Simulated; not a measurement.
Isolated molecules relaxed with PBE0-D4/def2-TZVP; ΔE leaves out vibrations. CCSD(T)/CBS is the MP2 limit (def2-TZVPP, def2-QZVPP) plus CCSD(T) − MP2 in def2-TZVPP, frozen cores. This one scheme is used for every species. Functionals use def2-TZVPP. def2 core potentials past Kr. For I outer-core shells are correlated without core-valence functions, which leaves a few kJ/mol of doubt a bond. Each species was taken in one conformer, which may not be the lowest.

`C[Si@H]1O[C@@H]1N` + HI → `C[Si@H]1O[C@@H]1I` + NH₃  (substitution at a C–N bond)

Question: Is it downhill or uphill in electronic energy at CCSD(T)/CBS, and by how much? (Best estimate.)

Answer: The calculation gave: Downhill: ΔE = -0.12 eV.

Question: What do these levels give: r2SCAN-D4, ωB97X-V, ωB97M-V, B2PLYP, HF/def2-TZVPP, SCS-MP2/def2-QZVPP? (An estimate is asked.)

Answer: the program gave: r2SCAN-D4 -0.04, ωB97X-V 0.02, ωB97M-V -0.01, B2PLYP -0.04, HF/def2-TZVPP 0.08, SCS-MP2/def2-QZVPP -0.13 eV.

Largest T1 diagnostic among the species: 0.013.

From PBE to PBE0 (25 % exact exchange), in def2-TZVPP and without D4, ΔE moves by +0.03 eV. The D4 term adds −0.04 eV with B3LYP and −0.02 eV with PBE0; it sums over pairs of atoms, weighted by their polarisabilities, and B3LYP, whose exchange is more repulsive, gets the larger term.

B3LYP here is the variant with VWN-RPA as its local correlation; programs differ in this.

Wall-clock times of runs on species here (2 to 12 atoms): PBE0-D4/def2-TZVPP single point (4 runs), 0.35 to 1.8 s each; wB97X-V/def2-TZVPP single point (4 runs), 0.9 to 3.9 s each; PBE0-D4/def2-TZVP vibrational analysis (3 runs), 3.6 to 96 s each; CCSD(T)/def2-TZVPP single point (4 runs), 0.8 to 74 s each. They ran on 2 to 4 threads of AMD EPYC 7R13 or AMD EPYC 9R45 (where recorded). Some hosts were shared, so the times are rough. The program was a development build.
